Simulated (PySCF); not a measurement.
C₂Cl₂O₂Pt, triplet, geometry from GFN2-xTB (such geometries of metal compounds can be far from the true shape) (the multiplicity is a formal guess) (core potentials on Pt); DF-PBE0-D3BJ/def2-SVP in PySCF.

Input for PySCF:
```python
from pyscf import gto, scf, dft

mol = gto.Mole()
mol.atom = '''
    Pt    0.159168   -0.041368    0.243334
    Cl    1.046350   -0.393520   -1.999471
    Cl   -2.167224    0.684836    0.285890
    O     1.123144    2.855776    0.231807
    C     0.836655    1.764806    0.343737
    O    -0.691214   -2.968035    0.428525
    C    -0.305937   -1.902740    0.467620
'''
mol.basis = 'def2-svp'
mol.ecp = {'Pt': 'def2-svp'}
mol.charge = 0
mol.spin = 2
mol.verbose = 4
mol.build()

mf = dft.UKS(mol)
mf.xc = 'pbe0'
mf.disp = 'd3bj'
mf = mf.density_fit(auxbasis='def2-universal-jkfit')
mf.kernel()
```

### Question
What does PySCF print? Leave out banner, timings and long lists.

### Answer

```
PySCF version 2.14.0

[INPUT] verbose = 4
[INPUT] num. atoms = 7
[INPUT] num. electrons = 80
[INPUT] charge = 0
[INPUT] spin (= nelec alpha-beta = 2S) = 2
[INPUT] symmetry False subgroup None
[INPUT] Mole.unit = angstrom
[INPUT] Symbol           X                Y                Z      unit          X                Y                Z       unit  Magmom
[INPUT]  1 Pt     0.159168000000  -0.041368000000   0.243334000000 AA    0.300783927795  -0.078174190321   0.459834616795 Bohr   0.0
[INPUT]  2 Cl     1.046350000000  -0.393520000000  -1.999471000000 AA    1.977314930439  -0.743645024539  -3.778452584010 Bohr   0.0
[INPUT]  3 Cl    -2.167224000000   0.684836000000   0.285890000000 AA   -4.095459810584   1.294152480243   0.540253801752 Bohr   0.0
[INPUT]  4 O      1.123144000000   2.855776000000   0.231807000000 AA    2.122434558449   5.396634513106   0.438051743757 Bohr   0.0
[INPUT]  5 C      0.836655000000   1.764806000000   0.343737000000 AA    1.581048810748   3.335000002989   0.649568788880 Bohr   0.0
[INPUT]  6 O     -0.691214000000  -2.968035000000   0.428525000000 AA   -1.306205153465  -5.608773278123   0.809794887529 Bohr   0.0
[INPUT]  7 C     -0.305937000000  -1.902740000000   0.467620000000 AA   -0.578137141371  -3.595657486255   0.883673730369 Bohr   0.0

nuclear repulsion = 485.543384438326
number of shells = 52
number of NR pGTOs = 225
number of NR cGTOs = 124
basis = def2-svp
ecp = {'Pt': 'def2-svp'}

******** <class 'pyscf.df.df_jk.DFUKS'> ********
method = DFUKS
initial guess = minao
damping factor = 0
level_shift factor = 0
DIIS = <class 'pyscf.scf.diis.CDIIS'>
diis_start_cycle = 1
diis_space = 8
diis_damp = 0
SCF conv_tol = 1e-09
SCF conv_tol_grad = None
SCF max_cycles = 50
direct_scf = False
number electrons alpha = 41  beta = 39
XC library pyscf.dft.libxc version 7.1.2
    S. Lehtola, C. Steigemann, M. J. T. Oliveira, and M. A. L. Marques,  SoftwareX 7, 1–5 (2018)
XC functionals = pbe0
    C. Adamo and V. Barone,  J. Chem. Phys. 110, 6158 (1999)
    M. Ernzerhof and G. E. Scuseria,  J. Chem. Phys. 110, 5029 (1999)
radial grids:
    Treutler-Ahlrichs [JCP 102, 346 (1995); DOI:10.1063/1.469408] (M4) radial grids

becke partition: Becke, JCP 88, 2547 (1988); DOI:10.1063/1.454033
pruning grids: <function nwchem_prune>
grids dens level: 3
symmetrized grids: False
atomic radii adjust function: <function treutler_atomic_radii_adjust>
small_rho_cutoff = 0
Set gradient conv threshold to 3.16228e-05
tot grids = 118472
******** <class 'pyscf.df.df.DF'> ********
auxbasis = def2-universal-jkfit
Calc dispersion correction with DFTD3.
Parameters: xc=pbe0, version=d3bj, atm=False
init E= -1254.34116053226

cycle= 1 E= -1264.71086953234  delta_E= -10.4  |g|= 1.08  |ddm|= 6.35

cycle= 2 E= -1253.76976210623  delta_E= 10.9  |g|= 3.87  |ddm|=  9.9

cycle= 3 E= -1265.33881400823  delta_E= -11.6  |g|= 0.416  |ddm|= 9.64
cycle= 4 E= -1265.36054245826  delta_E= -0.0217  |g|= 0.391  |ddm|= 0.633
cycle= 5 E= -1265.41717788928  delta_E= -0.0566  |g|= 0.0807  |ddm|= 0.292
cycle= 6 E= -1265.41986228272  delta_E= -0.00268  |g|= 0.0437  |ddm|= 0.115
cycle= 7 E= -1265.42072551056  delta_E= -0.000863  |g|= 0.02  |ddm|= 0.043
cycle= 8 E= -1265.42093286772  delta_E= -0.000207  |g|= 0.0142  |ddm|= 0.0318
cycle= 9 E= -1265.42106250446  delta_E= -0.00013  |g|= 0.0049  |ddm|= 0.0246
cycle= 10 E= -1265.42108317318  delta_E= -2.07e-05  |g|= 0.000764  |ddm|= 0.0137
cycle= 11 E= -1265.42108389324  delta_E= -7.2e-07  |g|= 0.000241  |ddm|= 0.00206
cycle= 12 E= -1265.42108420557  delta_E= -3.12e-07  |g|= 0.000221  |ddm|= 0.00182
cycle= 13 E= -1265.4210842977  delta_E= -9.21e-08  |g|= 3.53e-05  |ddm|= 0.00126
cycle= 14 E= -1265.42108429868  delta_E= -9.76e-10  |g|= 1.45e-05  |ddm|= 8.87e-05
Extra cycle  E= -1265.42108429857  delta_E= 1.04e-10  |g|= 2.27e-05  |ddm|= 4.74e-05
converged SCF energy = -1265.42108429857  <S^2> = 2.0066385  2S+1 = 3.0044224
```
